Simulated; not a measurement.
**Nudged elastic band run: Cl2FH3O2Zr**

input.yaml

```yaml
crystal:
  periodic: [false, false, false]
  atoms:
    - { symbol: Zr, position_ang: [-0.138293, 0.106126, 0.268177] }
    - { symbol: Cl, position_ang: [-0.530272, -0.085536, 2.644205] }
    - { symbol: F, position_ang: [1.646014, -0.067243, -0.439994] }
    - { symbol: Cl, position_ang: [-1.521923, 1.665992, -0.871981] }
    - { symbol: O, position_ang: [-0.866031, -1.557122, -0.29277] }
    - { symbol: H, position_ang: [-1.236202, -2.402498, -0.555803] }
    - { symbol: O, position_ang: [1.073862, 1.964473, 1.133447] }
    - { symbol: H, position_ang: [2.010299, 1.952648, 0.881156] }
    - { symbol: H, position_ang: [1.027345, 2.040759, 2.099462] }
basis:
  gaussian: { orbitals: def2-SVP }
hamiltonian:
  xc: b3lyp
  dispersion: d4
neb:
  order_check: false
  images: 5
  f_tol: 0.03
  max_iterations: 60
  final_atoms:
    - { symbol: Zr, position_ang: [0.14994959, 0.43325119, -0.28738388] }
    - { symbol: Cl, position_ang: [-1.04936582, 0.69842043, 2.738696] }
    - { symbol: F, position_ang: [1.26359888, 0.3765956, -1.83297825] }
    - { symbol: Cl, position_ang: [-1.65195789, 1.86372763, -0.88775701] }
    - { symbol: O, position_ang: [-0.35273316, -1.38083532, 0.02512464] }
    - { symbol: H, position_ang: [-0.66185301, -2.2099086, 0.3972997] }
    - { symbol: O, position_ang: [1.3518014, 1.20518848, 1.07832203] }
    - { symbol: H, position_ang: [2.24449198, 1.5429667, 1.20988945] }
    - { symbol: H, position_ang: [0.17086704, 1.08819289, 2.42468631] }
  initial_path:
    images:
      - { positions_ang: [[-0.138293, 0.106126, 0.268177], [-0.530272, -0.085536, 2.644205], [1.646014, -0.067243, -0.439994], [-1.521923, 1.665992, -0.871981], [-0.866031, -1.557122, -0.29277], [-1.236202, -2.402498, -0.555803], [1.073862, 1.964473, 1.133447], [2.010299, 1.952648, 0.881156], [1.027345, 2.040759, 2.099462]] }
      - { positions_ang: [[-0.0871769, 0.06670532, 0.18040398], [-0.36498955, -0.04357193, 2.72078707], [1.72836168, -0.04388152, -0.50084157], [-1.41001829, 1.7810176, -0.87876739], [-0.88531792, -1.6139153, -0.41833631], [-1.28583412, -2.33017557, -0.33600158], [1.00296876, 2.00299382, 0.99853414], [1.88820171, 1.94532642, 1.03714809], [0.87860364, 1.85310016, 2.06297257]] }
      - { positions_ang: [[-0.0360608, 0.02728464, 0.09263095], [-0.19970711, -0.00160787, 2.79736915], [1.81070936, -0.02052004, -0.56168914], [-1.29811359, 1.89604321, -0.88555378], [-0.90460484, -1.6707086, -0.54390262], [-1.33546623, -2.25785313, -0.11620016], [0.93207551, 2.04151464, 0.86362127], [1.76610441, 1.93800484, 1.19314019], [0.72986229, 1.66544131, 2.02648314]] }
      - { positions_ang: [[0.0150553, -0.01213604, 0.00485793], [-0.03442466, 0.0403562, 2.87395122], [1.89305704, 0.00284144, -0.62253671], [-1.18620888, 2.01106881, -0.89234017], [-0.92389176, -1.7275019, -0.66946893], [-1.38509835, -2.1855307, 0.10360126], [0.86118227, 2.08003546, 0.72870841], [1.64400712, 1.93068326, 1.34913228], [0.58112093, 1.47778247, 1.98999371]] }
      - { positions_ang: [[0.06002006, 0.13632637, -0.09255601], [-0.37273838, 0.25971094, 2.82886615], [1.68323765, 0.12742616, -1.02601722], [-1.34145855, 1.96195508, -0.89081245], [-0.73350556, -1.61194637, -0.43793774], [-1.14401657, -2.19365667, 0.20150074], [1.02472198, 1.7884198, 0.84524629], [1.84416874, 1.80144441, 1.30271801], [0.44436963, 1.34791927, 2.13489124]] }
      - { positions_ang: [[0.10498483, 0.28478878, -0.18996994], [-0.7110521, 0.47906569, 2.78378107], [1.47341826, 0.25201088, -1.42949774], [-1.49670822, 1.91284135, -0.88928473], [-0.54311936, -1.49639084, -0.20640655], [-0.90293479, -2.20178263, 0.29940022], [1.18826169, 1.49680414, 0.96178416], [2.04433036, 1.67220555, 1.25630373], [0.30761834, 1.21805608, 2.27978878]] }
      - { positions_ang: [[0.14994959, 0.43325119, -0.28738388], [-1.04936582, 0.69842043, 2.738696], [1.26359888, 0.3765956, -1.83297825], [-1.65195789, 1.86372763, -0.88775701], [-0.35273316, -1.38083532, 0.02512464], [-0.66185301, -2.2099086, 0.3972997], [1.3518014, 1.20518848, 1.07832203], [2.24449198, 1.5429667, 1.20988945], [0.17086704, 1.08819289, 2.42468631]] }
```

Command:

```bash
$ dft run input.yaml --threads 4 --pin off --max-ram 5120MiB --backend cpu --events-out ev --progress --plain --runs-dir out
```

Output, in part (warnings, iteration lines, the closing report on the highest movable image, with atoms numbered from 0):

```
NEB end point (image 0): max|allowed force component| = 1.657e-2 eV/Å (the criterion of neb.relax_end_points is 1.000e-2)
NEB end point (image 6): max|allowed force component| = 2.265e-2 eV/Å (the criterion of neb.relax_end_points is 1.000e-2)
NEB iter   1: max|band force component| = 1.109e1 eV/Å  barrier→ = 4.0905 eV  barrier← = 3.2239 eV  Δτ_max = 0.2000 Å  (208 SCF iters)
NEB iter   2: max|band force component| = 3.886e0 eV/Å  barrier→ = 2.3383 eV  barrier← = 1.4716 eV  Δτ_max = 0.2000 Å  (188 SCF iters)
NEB iter   3: max|band force component| = 1.727e0 eV/Å  barrier→ = 1.4161 eV  barrier← = 0.5495 eV  Δτ_max = 0.2000 Å  (175 SCF iters)
NEB iter   4: max|band force component| = 1.410e0 eV/Å  barrier→ = 0.9865 eV  barrier← = 0.1199 eV  Δτ_max = 0.1725 Å  (170 SCF iters)
NEB iter   5: max|band force component| = 1.664e0 eV/Å  barrier→ = 0.9463 eV  barrier← = 0.0797 eV  Δτ_max = 0.1989 Å  (157 SCF iters)
NEB iter   6: max|band force component| = 1.550e0 eV/Å  barrier→ = 0.9476 eV  barrier← = 0.0810 eV  Δτ_max = 0.1949 Å  (159 SCF iters)
NEB iter   7: max|band force component| = 1.773e0 eV/Å  barrier→ = 0.9545 eV  barrier← = 0.0879 eV  Δτ_max = 0.2000 Å  (158 SCF iters)
NEB iter   8: max|band force component| = 1.127e0 eV/Å  barrier→ = 0.9238 eV  barrier← = 0.0571 eV  Δτ_max = 0.1948 Å  (157 SCF iters)
NEB iter   9: max|band force component| = 7.272e-1 eV/Å  barrier→ = 0.9108 eV  barrier← = 0.0441 eV  Δτ_max = 0.1930 Å  (158 SCF iters)
NEB iter  10: max|band force component| = 6.079e-1 eV/Å  barrier→ = 0.9072 eV  barrier← = 0.0405 eV  Δτ_max = 0.1181 Å  (162 SCF iters)
NEB iter  11: max|band force component| = 5.542e-1 eV/Å  barrier→ = 0.9087 eV  barrier← = 0.0421 eV  Δτ_max = 0.1972 Å  (159 SCF iters)
NEB iter  12: max|band force component| = 9.413e-1 eV/Å  barrier→ = 0.9120 eV  barrier← = 0.0454 eV  Δτ_max = 0.0987 Å  (161 SCF iters)
NEB iter  13: max|band force component| = 6.954e-1 eV/Å  barrier→ = 0.9111 eV  barrier← = 0.0445 eV  Δτ_max = 0.0984 Å  (159 SCF iters)
NEB iter  14: max|band force component| = 2.315e-1 eV/Å  barrier→ = 0.9031 eV  barrier← = 0.0364 eV  CI = image 5  Δτ_max = 0.2000 Å  (162 SCF iters)
NEB iter  15: max|band force component| = 2.537e-1 eV/Å  barrier→ = 0.9075 eV  barrier← = 0.0409 eV  CI = image 5  Δτ_max = 0.0997 Å  (158 SCF iters)
NEB iter  16: max|band force component| = 2.850e-1 eV/Å  barrier→ = 0.8989 eV  barrier← = 0.0323 eV  CI = image 5  Δτ_max = 0.0501 Å  (158 SCF iters)
NEB iter  17: max|band force component| = 2.837e-1 eV/Å  barrier→ = 0.8992 eV  barrier← = 0.0326 eV  CI = image 5  Δτ_max = 0.0499 Å  (158 SCF iters)
NEB iter  18: max|band force component| = 1.767e-1 eV/Å  barrier→ = 0.9009 eV  barrier← = 0.0342 eV  CI = image 5  Δτ_max = 0.0997 Å  (159 SCF iters)
NEB iter  19: max|band force component| = 1.676e-1 eV/Å  barrier→ = 0.9079 eV  barrier← = 0.0412 eV  CI = image 5  Δτ_max = 0.0582 Å  (160 SCF iters)
NEB iter  20: max|band force component| = 1.783e-1 eV/Å  barrier→ = 0.9103 eV  barrier← = 0.0437 eV  CI = image 5  Δτ_max = 0.0291 Å  (164 SCF iters)
NEB iter  21: max|band force component| = 1.224e-1 eV/Å  barrier→ = 0.9096 eV  barrier← = 0.0430 eV  CI = image 5  Δτ_max = 0.0291 Å  (166 SCF iters)
NEB iter  22: max|band force component| = 7.395e-2 eV/Å  barrier→ = 0.9074 eV  barrier← = 0.0407 eV  CI = image 5  Δτ_max = 0.0291 Å  (167 SCF iters)
NEB iter  23: max|band force component| = 7.827e-2 eV/Å  barrier→ = 0.9064 eV  barrier← = 0.0397 eV  CI = image 5  Δτ_max = 0.0146 Å  (159 SCF iters)
NEB iter  24: max|band force component| = 4.249e-2 eV/Å  barrier→ = 0.9055 eV  barrier← = 0.0389 eV  CI = image 5  Δτ_max = 0.0198 Å  (161 SCF iters)
NEB iter  25: max|band force component| = 4.374e-2 eV/Å  barrier→ = 0.9049 eV  barrier← = 0.0383 eV  CI = image 5  Δτ_max = 0.0099 Å  (145 SCF iters)
NEB iter  26: max|band force component| = 3.197e-2 eV/Å  barrier→ = 0.9046 eV  barrier← = 0.0379 eV  CI = image 5  Δτ_max = 0.0199 Å  (133 SCF iters)
NEB iter  27: max|band force component| = 2.429e-2 eV/Å  barrier→ = 0.9038 eV  barrier← = 0.0372 eV  CI = image 5  Δτ_max = 0.0287 Å  (139 SCF iters)
NEB iter  28: max|band force component| = 4.676e-2 eV/Å  barrier→ = 0.9031 eV  barrier← = 0.0364 eV  CI = image 5  Δτ_max = 0.0397 Å  (33 SCF iters)
NEB iter  29: max|band force component| = 6.218e-2 eV/Å  barrier→ = 0.9027 eV  barrier← = 0.0361 eV  CI = image 5  Δτ_max = 0.0200 Å  (159 SCF iters)
NEB iter  30: max|band force component| = 4.766e-2 eV/Å  barrier→ = 0.9025 eV  barrier← = 0.0359 eV  CI = image 5  Δτ_max = 0.0199 Å  (158 SCF iters)
NEB iter  31: max|band force component| = 3.360e-2 eV/Å  barrier→ = 0.9025 eV  barrier← = 0.0358 eV  CI = image 5  Δτ_max = 0.0178 Å  (153 SCF iters)
NEB iter  32: max|band force component| = 1.120e-2 eV/Å  barrier→ = 0.9024 eV  barrier← = 0.0358 eV  CI = image 5  Δτ_max = 0.0000 Å  (295 SCF iters)
Total energy: -33182.48981388 eV, -1219.4340087607 hartree
Atom 0 at     0.031770     0.422386    -0.127038 Å, force     0.001538     0.001224    -0.001860 eV/Å
Atom 1 at    -0.967103     0.786830     2.556605 Å, force     0.001181     0.000955    -0.000078 eV/Å
Atom 2 at     1.292159     0.435343    -1.557147 Å, force    -0.000835     0.000789    -0.000564 eV/Å
Atom 3 at    -1.710756     1.790518    -0.976535 Å, force     0.000073    -0.000657    -0.000034 eV/Å
Atom 4 at    -0.434694    -1.416026     0.007361 Å, force    -0.000706    -0.000068     0.003048 eV/Å
Atom 5 at    -0.715042    -2.310326     0.214920 Å, force     0.000330    -0.000576    -0.001565 eV/Å
Atom 6 at     1.337192     1.232296     1.229207 Å, force     0.000402    -0.001857     0.000127 eV/Å
Atom 7 at     2.259984     1.513111     1.263336 Å, force    -0.000918     0.000084     0.000740 eV/Å
Atom 8 at     0.371288     1.163467     2.255190 Å, force    -0.001066     0.000106     0.000185 eV/Å
Dipole moment:     0.470703    -0.352322     0.395331 e Å
```

The run converged. The band force fell under the threshold earlier too, but the program's further tests of the path sent the band on. A vibrational analysis at the climbing image gives one clearly imaginary mode, 295i cm⁻¹: a first-order saddle point. The orbitals stay closed-shell, which can raise the energy where a bond breaks towards radicals; this wasn't checked here.

Final band (atoms are numbered from 1 in the order of the input):

```json
{"image": "0", "path coordinate (Å)": "0.00", "energy (eV)": "0.00", "Zr1–Cl2 (Å)": "2.42", "O7–H9 (Å)": "0.97", "Cl2–H9 (Å)": "2.69"}
{"image": "1", "path coordinate (Å)": "0.65", "energy (eV)": "0.03", "Zr1–Cl2 (Å)": "2.43", "O7–H9 (Å)": "0.97", "Cl2–H9 (Å)": "2.60"}
{"image": "2", "path coordinate (Å)": "1.30", "energy (eV)": "0.10", "Zr1–Cl2 (Å)": "2.45", "O7–H9 (Å)": "0.97", "Cl2–H9 (Å)": "2.57"}
{"image": "3", "path coordinate (Å)": "1.95", "energy (eV)": "0.15", "Zr1–Cl2 (Å)": "2.47", "O7–H9 (Å)": "0.97", "Cl2–H9 (Å)": "2.48"}
{"image": "4", "path coordinate (Å)": "2.60", "energy (eV)": "0.36", "Zr1–Cl2 (Å)": "2.58", "O7–H9 (Å)": "1.01", "Cl2–H9 (Å)": "1.99"}
{"image": "5", "path coordinate (Å)": "3.25", "energy (eV)": "0.90", "Zr1–Cl2 (Å)": "2.89", "O7–H9 (Å)": "1.41", "Cl2–H9 (Å)": "1.42"}
{"image": "6", "path coordinate (Å)": "3.83", "energy (eV)": "0.87", "Zr1–Cl2 (Å)": "3.27", "O7–H9 (Å)": "1.79", "Cl2–H9 (Å)": "1.32"}
```

Run time: 6.5 min on 4 threads of Arm Neoverse V2, on a shared host, peak memory 0.35 GiB.
